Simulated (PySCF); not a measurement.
# Vertical ionisation of several complexes

Computed with PySCF 2.14.0, r2SCAN, def2-SVP on the ligands and scalar-relativistic core potentials on the metal (def2; Stuttgart 1997 for actinides; CRENBL for Ra), no spin-orbit coupling, vacuum. One electron is taken off at the relaxed geometry; the lower of the one or two spin states computed is given. Charges are Mulliken's.

The compounds:

| compound | state | point group | M–first ligand (Å) |
| --- | --- | --- | --- |
| [Pb(CCH)3]− | singlet | nearly C3v | 2.334 |
| [TaH6]− | singlet | C3v | 1.810 |
| [WO(CN)4]− | doublet | C4v | 1.696 |
| [TaO(OH)4]− | singlet | C1 | 1.801 |
| [BiS2]− | singlet | C2v | 2.419 |

Question: Order them by vertical ionisation energy, lowest first.
A. [BiS2]−
B. [TaO(OH)4]−
C. [TaH6]−
D. [WO(CN)4]−
E. [Pb(CCH)3]−

Answer: A (2.94 eV), E (3.86 eV), C (4.25 eV), B (4.31 eV), D (5.45 eV).

Question: What are the other results?

Answer: 
```csv
compound,ionisation energy (eV),−ε(HOMO) (eV),state after,change of charge on M (e),spin on M after (e)
[Pb(CCH)3]−,3.86,1.56,doublet,0.34,0.28
[TaH6]−,4.25,1.47,doublet,0.37,-0.04
[WO(CN)4]−,5.45,2.99,singlet,0.27,0.00
[TaO(OH)4]−,4.31,1.28,doublet,0.28,-0.14
[BiS2]−,2.94,0.20,doublet,0.33,-0.11
```

One start shape was tried for each compound. Distances are means of the shortest metal–ligand contacts. Open shells may have lower solutions than those found. Not shown here to be minima: [Pb(CCH)3]−, [TaH6]−, [WO(CN)4]−, [TaO(OH)4]−, [BiS2]−. Where the spin on M lies well between 0 and 1 the hole is shared, which such functionals overdo.

Run times: 15 timed runs behind this (inputs of 3 to 10 atoms) needed 4.1 s to 8.8 min of wall time each (median 11 s), on 2 to 4 threads of various AMD EPYC, Arm Neoverse and Intel Xeon processors. The hosts were shared with other jobs.
